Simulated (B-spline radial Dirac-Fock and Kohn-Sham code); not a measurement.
# Radiative decay of the M4 hole in Pa⁶⁺

System: Pa⁶⁺, [Xe] 4f14 5d10 6s2 6p5.

Input file task.json (cfg lists n, l and occupation; rrms is the nuclear radius in fm):

```json
{"items": [{
  "Z": 91,
  "q": 6,
  "cfg": [[1, 0, 2], [2, 0, 2], [2, 1, 6], [3, 0, 2], [3, 1, 6], [3, 2, 10], [4, 0, 2], [4, 1, 6], [4, 2, 10], [4, 3, 14], [5, 0, 2], [5, 1, 6], [5, 2, 10], [6, 0, 2], [6, 1, 5]],
  "A": 231,
  "rrms": 5.6995,
  "do": ["binding", "quiet", "decay"],
  "holes": ["K", "L1", "L2", "L3", "M1", "M2", "M3", "M4", "M5", "N1", "N2", "N3", "N4", "N5", "N6", "N7"]
}]}
```

Launch: `python xray_run.py task.json out`

These are calculated numbers from an atomic code on a B-spline grid; the model is independent-particle rates on relativistic LDA orbitals of the hole state (multipoles up to L = 3, Coulomb Auger matrix elements, transition energies from Dirac-Fock).

| line | multipole | energy (eV) | width (meV) | share (%) |
| --- | --- | --- | --- | --- |
| Mζ2 | E1 | 2381.6 | 6.57 | 3.99 |
| M4-N3 | E1 | 2598.8 | 0.592 | 0.359 |
| Mβ | E1 | 3243.4 | 156 | 94.4 |
| M4-O2 | E1 | 3364.5 | 1.51 | 0.916 |
| M4-O3 | E1 | – | 0.138 | 0.0834 |
| M4-P2 | E1 | 3595.5 | 0.274 | 0.166 |

The listed lines hold 100.0 % of the radiative rate. A dash stands for an energy that rests on an unreliable hole state. The radiative width is 0.165 eV in the length form and 0.166 eV in the velocity form; the two differ because the transition energies are not eigenvalue differences of the potential that gave the orbitals.
